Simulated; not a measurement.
Isoelectronic series with 9 electrons, all held in the configuration [He] 2s2 2p5, which need not be the ground one along the series. Calculated with a radial shooting solver on a logarithmic mesh with Libxc functionals: scalar-relativistic Kohn-Sham, PBEsol, spin-polarised, spherical densities, finite nucleus; open shells are filled with parallel spins first (spin-orbit coupling, left out, can overturn this in heavy ions); Fermi nuclear charge, rms radius of each element as measured or else 0.836 A^(1/3) + 0.57 fm. Total energies (hartree) and mean radii <r> (bohr):

[
 {"ion": "F", "E (hartree)": "-99.46302", "2p down": "1.127", "2p up": "1.088"},
 {"ion": "Cl8+", "E (hartree)": "-432.93781", "2p down": "0.3876", "2p up": "0.3856"},
 {"ion": "Mn16+", "E (hartree)": "-1011.17357", "2p down": "0.2375", "2p up": "0.2368"},
 {"ion": "As24+", "E (hartree)": "-1839.69848", "2p down": "0.1709", "2p up": "0.1706"},
 {"ion": "Nb32+", "E (hartree)": "-2926.87314", "2p down": "0.1331", "2p up": "0.1329"},
 {"ion": "In40+", "E (hartree)": "-4284.17674", "2p down": "0.1086", "2p up": "0.1085"},
 {"ion": "La48+", "E (hartree)": "-5926.8437", "2p down": "0.09145", "2p up": "0.09136"},
 {"ion": "Tb56+", "E (hartree)": "-7874.8123", "2p down": "0.07868", "2p up": "0.07861"},
 {"ion": "Ta64+", "E (hartree)": "-10154.0804", "2p down": "0.06877", "2p up": "0.06872"},
 {"ion": "Tl72+", "E (hartree)": "-12799.1576", "2p down": "0.06085", "2p up": "0.06081"},
 {"ion": "Ac80+", "E (hartree)": "-15855.8695", "2p down": "0.05435", "2p up": "0.05431"},
 {"ion": "Bk88+", "E (hartree)": "-19387.4930", "2p down": "0.04890", "2p up": "0.04887"},
 {"ion": "Db96+", "E (hartree)": "-23482.8588", "2p down": "0.04425", "2p up": "0.04422"}
]

Timing: 13 timed runs behind this took 0.11 to 0.13 s of wall time each (median 0.12 s), on one thread (processor not recorded).
